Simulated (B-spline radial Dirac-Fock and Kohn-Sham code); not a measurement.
Core and valence levels of At³¹⁺

System: the At³¹⁺ ion, [Kr] 4d10 4f8; nuclear rms radius 5.5391 fm (A = 210).

These are calculated numbers from a radial finite-basis atomic code; the model is Dirac-Fock energy differences between relaxed states, corrected for Breit and QED terms. Electron correlation is not included. Energies are counted from the vacuum level.

All terms are in eV, carry their sign (relaxation lowers the binding energy) and add up to the binding energy; ⟨r⟩ is the mean radius of the orbital in the initial state.

| subshell | −ε (Koopmans) | relaxation | Breit | QED | binding energy | ⟨r⟩ (bohr) |
| --- | --- | --- | --- | --- | --- | --- |
| 1s | 97439.9 | -78.17 | -365.16 | -193.71 | 96802.9 | 0.015 |
| 2s | 18677.9 | -39.64 | -43.95 | -30.53 | 18563.8 | 0.064 |
| 2p1/2 | 17972.8 | -44.78 | -72.44 | -1.37 | 17854.3 | 0.052 |
| 2p3/2 | 15368.5 | -40.18 | -41.17 | -3.65 | 15283.5 | 0.061 |
| 3s | 5410.6 | -16.02 | -8.79 | -7.23 | 5378.6 | 0.165 |
| 3p1/2 | 5094.0 | -17.23 | -14.64 | -0.54 | 5061.6 | 0.156 |
| 3p3/2 | 4496.5 | -15.11 | -7.89 | -0.98 | 4472.5 | 0.172 |
| 3d3/2 | 3988.6 | -17.99 | -6.64 | 0.50 | 3964.4 | 0.149 |
| 3d5/2 | 3864.0 | -17.23 | -4.46 | 0.17 | 3842.5 | 0.154 |
| 4s | 2036.7 | -3.28 | -2.35 | -2.00 | 2029.1 | 0.353 |
| 4p1/2 | 1895.6 | -3.40 | -3.81 | -0.14 | 1888.2 | 0.352 |
| 4p3/2 | 1732.2 | -2.74 | -1.96 | -0.27 | 1727.3 | 0.381 |
| 4d3/2 | 1502.6 | -2.96 | -1.47 | 0.12 | 1498.3 | 0.376 |
| 4d5/2 | 1470.6 | -2.74 | -0.91 | 0.04 | 1466.9 | 0.384 |
| 4f | 1183.3 | -3.20 | -0.15 | 0.08 | 1180.0 | 0.369 |

For the deepest level, K (1s), the Breit terms make up -0.377 % of the binding energy, QED -0.200 % and orbital relaxation -0.081 %.

Spin-orbit splittings: 2p 2570.8 eV, 3p 589.1 eV, 3d 121.9 eV, 4p 161.0 eV, 4d 31.31 eV.

Going to the tabulated ground configuration of the next ion removes an electron from N6,7 (4f), computed at 1180.0 eV. NIST lists 1180 ± 60 eV as the ionisation energy of this species (theoretical), -0.04 eV from the computed value, within the stated uncertainty.
